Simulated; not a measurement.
Input (SVWN5/def2-TZVPD):

Input:
```yaml
crystal:
  periodic: [false, false, false]
  atoms:
    - {symbol: C, position_ang: [-2.39986593, -0.93696702, -0.82362939]}
    - {symbol: C, position_ang: [-1.30840429, 0.12194651, -0.66321667]}
    - {symbol: C, position_ang: [-1.87383080, 1.37856679, 0.00035858]}
    - {symbol: C, position_ang: [-0.11451149, -0.45818178, 0.10438464]}
    - {symbol: C, position_ang: [1.11112487, 0.45929810, 0.16694962]}
    - {symbol: C, position_ang: [2.26064022, -0.18238910, 0.89732934]}
    - {symbol: C, position_ang: [3.42962963, -0.46913087, 0.39570522]}
    - {symbol: H, position_ang: [-2.01907190, -1.82645819, -1.32962650]}
    - {symbol: H, position_ang: [-3.24131881, -0.55300647, -1.40396128]}
    - {symbol: H, position_ang: [-2.78373490, -1.24712320, 0.15239032]}
    - {symbol: H, position_ang: [-0.95596666, 0.39702079, -1.66477165]}
    - {symbol: H, position_ang: [-2.20513261, 1.15899989, 1.01959545]}
    - {symbol: H, position_ang: [-1.13902473, 2.18260502, 0.05338820]}
    - {symbol: H, position_ang: [-2.73525825, 1.75658088, -0.55383385]}
    - {symbol: H, position_ang: [-0.43389693, -0.70949268, 1.12279696]}
    - {symbol: H, position_ang: [0.18453738, -1.40041471, -0.36360397]}
    - {symbol: H, position_ang: [1.42710427, 0.72747311, -0.84334755]}
    - {symbol: H, position_ang: [0.85109560, 1.38924600, 0.68071655]}
    - {symbol: H, position_ang: [2.06501604, -0.43976501, 1.94496214]}
    - {symbol: H, position_ang: [4.35695851, -0.91452116, 0.71800727]}
basis:
  gaussian:
    orbitals: def2-TZVPD
hamiltonian:
  xc: {name: SVWN5}
magnetization: {spin_polarized: true, initial_magnetization: 1}
output: {forces: true}
```

End of the output:

```
integrals: 0.43 GiB planned
1881 factors; their error is unknown
0.28 GiB of the device are held for the grids
2.61 GiB of device memory are held for the factors and their scratch space
mean field: 3.55 GiB planned
mean field evaluation 1: about -7373.0155 eV, gradient 7.5e1 eV
mean field evaluation 2: about -7281.4318 eV, gradient 1.4e2 eV
mean field evaluation 4: about -7398.5490 eV, gradient 2.1e1 eV
mean field evaluation 8: about -7400.5964 eV, gradient 3.8e-1 eV
mean field evaluation 16: about -7400.5178 eV, gradient 3.9e-3 eV
mean field -7400.51781003 eV, -271.9640132673 hartree, gradient 7.8e-5 eV, S^2 0.756512; 0 other end points of the search recorded, 0 dependent functions left out
the calculation of the forces begins
reference -7400.51787054 eV, -271.9640154911 hartree; 28, 27 occupied and 348, 349 virtual orbitals, 1881 factors
Total energy: -7400.51787054 eV, -271.9640154911 hartree
Atom 0 at    -2.399866    -0.936967    -0.823629 Å, force     0.587979     0.550808     0.101897 eV/Å
Atom 1 at    -1.308404     0.121947    -0.663217 Å, force    -0.233728    -0.154972     0.635455 eV/Å
Atom 2 at    -1.873831     1.378567     0.000359 Å, force     0.318674    -0.692770    -0.330679 eV/Å
Atom 3 at    -0.114511    -0.458182     0.104385 Å, force    -0.000382     0.761660    -0.340306 eV/Å
Atom 4 at     1.111125     0.459298     0.166950 Å, force    -0.120518    -0.757471     0.299349 eV/Å
Atom 5 at     2.260640    -0.182389     0.897329 Å, force    -0.110924     0.239111    -0.735168 eV/Å
Atom 6 at     3.429630    -0.469131     0.395705 Å, force    -0.529648     0.189943     0.021466 eV/Å
Atom 7 at    -2.019072    -1.826458    -1.329627 Å, force     0.139145    -0.273854    -0.149337 eV/Å
Atom 8 at    -3.241319    -0.553006    -1.403961 Å, force    -0.251385     0.141697    -0.170396 eV/Å
Atom 9 at    -2.783735    -1.247123     0.152390 Å, force    -0.098556    -0.072706     0.324566 eV/Å
Atom 10 at    -0.955967     0.397021    -1.664772 Å, force     0.138127     0.089760    -0.324378 eV/Å
Atom 11 at    -2.205133     1.159000     1.019595 Å, force    -0.098472    -0.108331     0.317806 eV/Å
Atom 12 at    -1.139025     2.182605     0.053388 Å, force     0.282456     0.256927     0.021484 eV/Å
Atom 13 at    -2.735258     1.756581    -0.553834 Å, force    -0.266213     0.099024    -0.180741 eV/Å
Atom 14 at    -0.433897    -0.709493     1.122797 Å, force    -0.134001    -0.075963     0.349576 eV/Å
Atom 15 at     0.184537    -1.400415    -0.363604 Å, force     0.092003    -0.323981    -0.171017 eV/Å
Atom 16 at     1.427104     0.727473    -0.843348 Å, force     0.125613     0.071310    -0.347980 eV/Å
Atom 17 at     0.851096     1.389246     0.680717 Å, force    -0.133442     0.332889     0.190246 eV/Å
Atom 18 at     2.065016    -0.439765     1.944962 Å, force    -0.095354    -0.101797     0.403956 eV/Å
Atom 19 at     4.356959    -0.914521     0.718007 Å, force     0.388625    -0.171283     0.084199 eV/Å
Dipole moment:    -0.144980    -0.001424     0.095215 e Å
```
